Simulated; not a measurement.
Hf2+, 70 electrons, occupied as [Kr] 4d10 4f14 5s1 5p6 5d2 5f1 (not the ground configuration).

Calculated with a radial shooting solver on a logarithmic mesh with Libxc functionals: scalar-relativistic Kohn-Sham, BLYP, spin-unpolarised, spherical densities, finite nucleus; Fermi nuclear charge, rms radius 5.347 fm.

Energy parts (hartree):
total: -15073.2697
kinetic: 16510.3215
electron-nucleus: -37114.5786
Hartree: 5838.5688
exchange-correlation: -307.5814

Orbitals (lengths in bohr, moments of r in powers of bohr; <r^-3> diverges for s and p1/2):
| orbital | occ. | eigenvalue (hartree) | <1/r> | <r^-3> |
|---|---|---|---|---|
| 1s | 2 | -2399.709 | 83.78 | - |
| 2s | 2 | -411.2247 | 19.57 | - |
| 2p | 6 | -361.2968 | 17.85 | 17780 |
| 3s | 2 | -94.42485 | 7.238 | - |
| 3p | 6 | -79.50335 | 6.712 | 3923 |
| 3d | 10 | -61.81662 | 6.351 | 510.2 |
| 4s | 2 | -19.78176 | 3.066 | - |
| 4p | 6 | -14.88614 | 2.792 | 899.6 |
| 4d | 10 | -8.55279 | 2.475 | 99.20 |
| 5s | 1 | -3.37852 | 1.187 | - |
| 5p | 6 | -2.19254 | 1.000 | 126.2 |
| 4f | 14 | -1.56830 | 1.931 | 15.72 |
| 5d | 2 | -0.85752 | 0.6738 | 7.035 |
| 5f | 1 | -0.22830 | 0.2227 | 0.1059 |

The highest occupied level is 5f at -6.212 eV. The density falls to 0.001 e/bohr^3 at r = 4.34 bohr.

The calculation behind this took 0.18 s (wall time) on one thread (processor not recorded).
